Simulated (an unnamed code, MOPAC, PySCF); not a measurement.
Series SiXY, Y = methyl, computed as singlets and as triplets. All species are isolated molecules in the gas phase. One relaxed conformer stands for each flexible species; it need not be the lowest. Strings in code marks are SMILES.

Quantity: adiabatic spin-state energy, in kJ/mol. The restricted reference of `C[Si]Cl`, `C[Si]C#N`, `C#C[Si]C`, `C[Si]C=O` and `[C-]#[N+][Si]C` is unstable towards unrestricted orbitals. Semi-empirical values (MOPAC) are differences of heats of formation. The level 1 gaps depend on which six orbitals are active in each state. In singlet `C[Si]C#N` the active occupations (1.98, 1.94, 1.94, 0.06, 0.06, 0.02) are typical of the C≡N bond alone, whereas the triplet's active space must hold the two unpaired electrons on silicon. The low level 1 values of the three species with a triple bond are therefore probably an artefact of unmatched active spaces, and should not be read as a substituent effect or used to judge the other levels.

Level 1: frozen-core SC-NEVPT2@CASSCF(6e,6o)/cc-pVTZ // B3LYP-D3(BJ)/def2-TZVP (unnamed code)
Level 2: PBE-D3(BJ)/def2-TZVP // B3LYP-D3(BJ)/def2-TZVP (PySCF)
Level 3: SVWN5/6-31G* // B3LYP-D3(BJ)/def2-TZVP (PySCF)
Level 4: PM3 // B3LYP-D3(BJ)/def2-TZVP (MOPAC)

| species | level 1 | level 2 | level 3 | level 4 |
|---|---|---|---|---|
| `C[Si]C#N`: multiplicity 3 minus multiplicity 1 | 73.8 | 94.8 | 104.9 | 6.27 |
| `[C-]#[N+][Si]C`: multiplicity 3 minus multiplicity 1 | 104.6 | 125.0 | 136.8 | 36.94 |
| `C#C[Si]C`: multiplicity 3 minus multiplicity 1 | 73.6 | 93.5 | 102.9 | -3.86 |
| `C[Si]C=O`: multiplicity 3 minus multiplicity 1 | 67.1 | 53.4 | 67.6 | -21.12 |
| `C[Si]Cl`: multiplicity 3 minus multiplicity 1 | 154.5 | 141.6 | 156.5 | 61.0 |
